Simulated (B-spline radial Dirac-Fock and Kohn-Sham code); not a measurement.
## Energy-loss ionisation edge O2 (5p1/2) of Fl

System: atomic flerovium, [Rn] 5f14 6d10 7s2 7p2 (predicted ground configuration). These are calculated numbers from a radial finite-basis atomic code; the model is the first Born approximation with generalised oscillator strengths from a Dirac-Hartree-Slater potential (longitudinal and transverse terms; continuum final states only, so no white lines or fine structure). The edge is taken at 754.6 eV (orbital energy of the model).

Edge shape dσ/dE in barn per eV:

| E − edge (eV) | 60 kV, 50 mrad | 100 kV, 5 mrad | 300 kV, 20 mrad |
| --- | --- | --- | --- |
| 1 | 3.49 | 0.398 | 1.44 |
| 3 | 3.95 | 0.446 | 1.63 |
| 6 | 4.45 | 0.491 | 1.82 |
| 10 | 4.95 | 0.517 | 2.01 |
| 15 | 5.32 | 0.521 | 2.13 |
| 20 | 5.30 | 0.507 | 2.12 |
| 30 | 5.00 | 0.467 | 1.99 |
| 40 | 4.77 | 0.432 | 1.90 |
| 50 | 4.72 | 0.400 | 1.86 |
| 65 | 4.99 | 0.361 | 1.92 |
| 80 | 4.67 | 0.326 | 1.79 |
| 100 | 3.90 | 0.284 | 1.51 |
| 125 | 3.21 | 0.239 | 1.26 |
| 150 | 2.71 | 0.203 | 1.07 |
| 200 | 2.00 | 0.148 | 0.799 |
| 250 | 1.52 | 0.110 | 0.614 |
| 300 | 1.19 | 0.0832 | 0.484 |

For the first setting the maximum lies 15 eV above the edge. The intensity 300 eV above the edge is 22 % of the maximum.
